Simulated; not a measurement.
Gas-phase electronic energies from the program, PBE0-D4/def2-TZVP geometries. CCSD(T)/CBS is the MP2 limit (def2-TZVPP, def2-QZVPP) plus CCSD(T) − MP2 in def2-TZVPP, frozen cores. DFT in def2-TZVPP. B3LYP here is the variant with VWN-RPA as its local correlation; programs differ in this. Each species was taken in one conformer, which may not be the lowest.

Consider the formal exchange of groups at a C–Si bond: `C=C[SiH]1CN1` + `CS(C)(=O)=O` → `C=CCS(C)(=O)=O` + `C1N[SiH2]1`.

```tsv
level	ΔE (eV)
B3LYP-D4	0.31
HF/def2-TZVPP	0.34
CCSD/def2-TZVPP	0.30
MP2/CBS(def2)	0.31
```

Task: What does CCSD(T)/CBS give? (Best estimate.)

Result: The calculation gave: +0.31 eV. The listed levels differ from it by 0.00, 0.03, -0.01, 0.00 eV.

Largest T1 diagnostic among the species: 0.015.

In def2-TZVPP, CCSD(T) changes the Hartree–Fock value by −0.05 eV (the triples alone add −0.01 eV) and MP2 changes it by −0.05 eV.

CCSD(T)/CBS has its own doubt, a few kJ/mol and more with outer-core shells, so smaller differences from it don't rank the levels.

Wall-clock times of runs on species here: PBE0-D4/def2-TZVP vibrational analysis (3 runs), 72 s to 2.8 min each. They ran on 2 to 4 threads of AMD EPYC 7R13 or Arm Neoverse V1, plus one NVIDIA H100 GPU for one of the runs. Shared hosts and GPUs; development build.
